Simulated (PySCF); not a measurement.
# Frontier levels across methods

Species: 3-chloropyridine, C5H4ClN.
Bonds: Cl1–C2, C2–C3 (aromatic), C3–C4 (aromatic), C4–C5 (aromatic), C5–N6 (aromatic), N6–C7 (aromatic), C2–C7 (aromatic). Hydrogens: H8 on C3; H9 on C4; H10 on C5; H11 on C7.

Basis pcSseg-1 throughout (PySCF), one geometry. Isolated species at its PBE0-D3(BJ)/def2-SVP geometry, gas phase.

Task: How do the orbital energies, the gap and the dipole change with the method?

Result: 
| method | kind | HOMO (eV) | LUMO (eV) | gap (eV) | μ (D) | SCF cycles |
| --- | --- | --- | --- | --- | --- | --- |
| PBE | GGA | -6.17 | -2.11 | 4.06 | 1.98 | 16 |
| OPBE | GGA | -6.17 | -2.03 | 4.14 | 1.98 | 15 |
| LDA | LDA | -6.28 | -2.36 | 3.91 | 2.05 | 15 |
| KT2 | GGA | -6.41 | -2.07 | 4.34 | 1.97 | 16 |
| B97-2 | global hybrid | -7.35 | -1.25 | 6.10 | 2.07 | 14 |
| PBE0 | global hybrid | -7.59 | -1.20 | 6.39 | 2.08 | 14 |
| CAM-B3LYP | range-separated hybrid | -8.78 | -0.05 | 8.73 | 2.10 | 13 |
| wB97X-D | range-separated hybrid | -9.37 | 0.54 | 9.91 | 2.13 | 14 |
| LC-wPBE | range-separated hybrid | -10.11 | 0.94 | 11.04 | 2.14 | 14 |

The HOMO spans 3.94 eV, from PBE down to LC-wPBE, and the gap runs from 3.91 eV (LDA) to 11.04 eV (LC-wPBE). Over the methods PBE (0 %), OPBE (0 %), LDA (0 %), KT2 (0 %), B97-2 (21 %), PBE0 (25 %), a straight line through the gap against the share of exact exchange rises by 0.92 eV for each 10 % (correlation coefficient 0.992). The dipole ranges from 1.97 D (KT2) to 2.14 D (LC-wPBE). This basis has no diffuse functions.

The vertical ΔSCF ionisation energy at CAM-B3LYP/def2-SVPD is 9.57 eV; −ε(HOMO) comes closest to it with wB97X-D (9.37 eV).

Timing: 10 timed runs behind this (inputs of 11 atoms) took 12 s to 2.1 min of wall time each (median 27 s), on one thread (processor not recorded). For example: PBE0/pcSseg-1 NMR shielding, 12 s; CAM-B3LYP/pcSseg-1 NMR shielding, 18 s; B97-2/pcSseg-1 NMR shielding, 23 s; KT2/pcSseg-1 NMR shielding, 30 s; LC-wPBE/pcSseg-1 NMR shielding, 34 s; TDDFT CAM-B3LYP/def2-SVPD, 2.1 min. The times give a sense of scale, and aren't a controlled comparison.
